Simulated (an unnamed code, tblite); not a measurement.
Cost and result up the ladder for Ru(fmdH)3 (C3H9N6Ru) (19 atoms). Charge 0, multiplicity 2. Geometry: PBE0-D4/def2-SVP.

```
atom    x (Å)    y (Å)    z (Å)
 Ru1   0.0008   0.0002  -0.0002
  N2   0.0553   0.0193   2.0712
  C3   1.2881  -0.4390   2.1172
  N4   1.7545  -0.6352   0.9022
  H5  -0.3850   0.4144   2.8915
  H6   1.8533  -0.6328   3.0473
  H7   2.5994  -1.1692   0.7480
  N8  -1.7228   1.0365  -0.4990
  C9  -1.1530   2.2115  -0.3358
 N10   0.1042   2.0696   0.0268
 H11  -2.6149   0.9500  -0.9676
 H12  -1.6598   3.1828  -0.4835
 H13   0.6333   2.8510   0.3906
 N14  -0.3955  -1.9697  -0.5063
 C15  -0.1355  -1.7724  -1.7813
 N16   0.2065  -0.5197  -1.9954
 H17  -0.4751  -2.9047  -0.1290
 H18  -0.1965  -2.5509  -2.5639
 H19   0.2426  -0.1417  -2.9328
```

The unnamed code on 4 threads of Arm Neoverse V1 on a shared host; xTB runs through tblite. Times are rough, summed over both states, and most runs start from the orbitals of an earlier one. PBE0-D4/def2-TZVP serves as the yardstick here, not as an exact answer. The other state is a triplet.

In the def2 sets Ru takes a core potential; there is no spin–orbit coupling. The xTB rows come from tblite. HOMO above LUMO, or a gap near zero within one spin, warns that the state may not be the lowest or that an electron is smeared out. The order of the spin states hangs on the level: the singlet lies 0.08 eV below the triplet at PBE-D4/def2-TZVP, but 0.15 eV above it at r2SCAN-D4/def2-TZVP. The singlet is doubtful at r2SCAN-D4/def2-TZVP (restricted singlet with a triplet 0.15 eV lower at the same geometry).

Raw xTB energies of ions are shifted by several eV, and xTB has no spin-polarisation term.

| level | functions | wall time |
| --- | --- | --- |
| GFN2-xTB | 54 | – |
| GFN1-xTB | 63 | – |
| PBE-D4/def2-TZVP (with forces) | 373 | 50 s |
| r2SCAN-D4/def2-TZVP | 373 | 1.8 min |
| PBE0-D4/def2-TZVP | 373 | 3.1 min |

Question: Estimate what each level gives for the vertical IE (eV).

Answer: 
| level | vertical IE (eV) | difference from PBE0-D4/def2-TZVP (eV) | remarks |
| --- | --- | --- | --- |
| GFN2-xTB | 11.63 | 4.90 | – |
| GFN1-xTB | 12.36 | 5.63 | – |
| PBE-D4/def2-TZVP (with forces) | 6.48 | -0.25 | gap within one spin near zero (+1 triplet) |
| r2SCAN-D4/def2-TZVP | 6.46 | -0.27 | – |
| PBE0-D4/def2-TZVP | 6.73 | 0.00 | – |
